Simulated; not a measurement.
Species: Np XCI. Configuration: [He] 2s1. Method: Dirac Kohn-Sham, PBE, spin-unpolarised, spherical densities, point nucleus; computed with a radial shooting solver on a logarithmic mesh with Libxc functionals.

Normalised radial functions P(r) = r R(r) (large component), r in bohr:

r          1s1/2
0.001237  3.3573
0.001637  3.9733
0.002165  4.6464
0.002865  5.3483
0.003791  6.0287
0.004976  6.5961
0.006584  6.9812
0.008711  7.0427
0.01153   6.6680
0.01525   5.8053
0.02018   4.5236
0.02649   3.0862
0.03505   1.7213
0.04637   0.7443
0.06135   0.2298
0.08118   0.0454
0.1066    0.0054
0.141     0.0003
0.1865    0.0000

1s1/2: eigenvalue -132363 eV, 0 radial nodes, <r> = 0.0134 bohr, 90 % of the charge inside 0.0248 bohr.

Timing: the run behind this took 0.02 s (wall time) on one thread (processor not recorded).
